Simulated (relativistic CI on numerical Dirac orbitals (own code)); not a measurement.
# Inner-shell lines of Rb¹⁸⁺

Computed by Dirac-Coulomb-Breit CI, separate exchange-only KLI orbitals for each configuration, model QED (radiative potential, 1s self-energy scaled to tabulated hydrogen-like ionisation energies), unscaled Slater integrals (own radial code, finite nucleus).

CI space (outside the closed core 1s2 2s2 3s2 3p6): 2p6 3d, 2p5 3d2, 2p5 3d 4s, 2p5 3d 4d. Levels of other configurations are missing.

The table holds the strongest lines. The upper levels have an inner-shell vacancy. Auger decay, open to those above the ionisation limit, is not computed, and radiative decays to configurations outside the model are missing too. Absolute energies can be off by a few tenths of a per cent, so close lines can change order. LS names give the leading component, which can be well under half, for lower levels too. Brackets number the levels in order of energy.

| E (eV) | Upper | Lower | A (s⁻¹) | gA (s⁻¹) |
| --- | --- | --- | --- | --- |
| 1787.84 | 2p5 3d2 2F°_5/2 [26] | 2p6 3d 2D_5/2 [2] | 1.77e+13 | 1.06e+14 |
| 1788.79 | 2p5 3d2 2D°_3/2 [25] | 2p6 3d 2D_3/2 [1] | 4.41e+13 | 1.77e+14 |
| 1789.07 | 2p5 3d2 2G°_7/2 [27] | 2p6 3d 2D_5/2 [2] | 3.27e+13 | 2.61e+14 |
| 1790.10 | 2p5 3d2 2F°_5/2 [26] | 2p6 3d 2D_3/2 [1] | 4.52e+13 | 2.71e+14 |
| 1791.65 | 2p5 3d2 2P°_3/2 [28] | 2p6 3d 2D_5/2 [2] | 2.89e+13 | 1.15e+14 |
| 1793.06 | 2p5 3d2 2D°_5/2 [29] | 2p6 3d 2D_5/2 [2] | 5.91e+13 | 3.55e+14 |
| 1795.32 | 2p5 3d2 2D°_5/2 [29] | 2p6 3d 2D_3/2 [1] | 3.17e+13 | 1.90e+14 |
| 1795.39 | 2p5 3d2 2P°_1/2 [30] | 2p6 3d 2D_3/2 [1] | 7.81e+13 | 1.56e+14 |
| 1797.06 | 2p5 3d2 2P°_3/2 [31] | 2p6 3d 2D_5/2 [2] | 3.49e+13 | 1.40e+14 |
| 1834.49 | 2p5 3d2 4G°_5/2 [32] | 2p6 3d 2D_3/2 [1] | 1.54e+13 | 9.26e+13 |
| 1845.04 | 2p5 3d2 2D°_5/2 [43] | 2p6 3d 2D_5/2 [2] | 6.52e+13 | 3.91e+14 |
| 1845.14 | 2p5 3d2 4D°_1/2 [42] | 2p6 3d 2D_3/2 [1] | 3.40e+13 | 6.79e+13 |
| 1847.43 | 2p5 3d2 2F°_7/2 [45] | 2p6 3d 2D_5/2 [2] | 4.83e+13 | 3.86e+14 |
| 1847.65 | 2p5 3d2 2D°_3/2 [44] | 2p6 3d 2D_3/2 [1] | 7.80e+13 | 3.12e+14 |
| 1848.53 | 2p5 3d2 2P°_3/2 [46] | 2p6 3d 2D_5/2 [2] | 5.54e+13 | 2.22e+14 |
| 2141.22 | 2p5 3d 4d 2F°_5/2 [108] | 2p6 3d 2D_3/2 [1] | 1.39e+13 | 8.33e+13 |
| 2141.39 | 2p5 3d 4d 2D°_5/2 [118] | 2p6 3d 2D_5/2 [2] | 1.47e+13 | 8.79e+13 |
| 2144.68 | 2p5 3d 4d 2F°_7/2 [125] | 2p6 3d 2D_5/2 [2] | 1.42e+13 | 1.14e+14 |
| 2198.01 | 2p5 3d 4d 2D°_5/2 [148] | 2p6 3d 2D_5/2 [2] | 9.84e+12 | 5.91e+13 |
| 2199.03 | 2p5 3d 4d 2F°_7/2 [150] | 2p6 3d 2D_5/2 [2] | 1.23e+13 | 9.80e+13 |

Time and hardware: the calculation behind this took 0.66 s of wall time on one thread (processor not recorded).
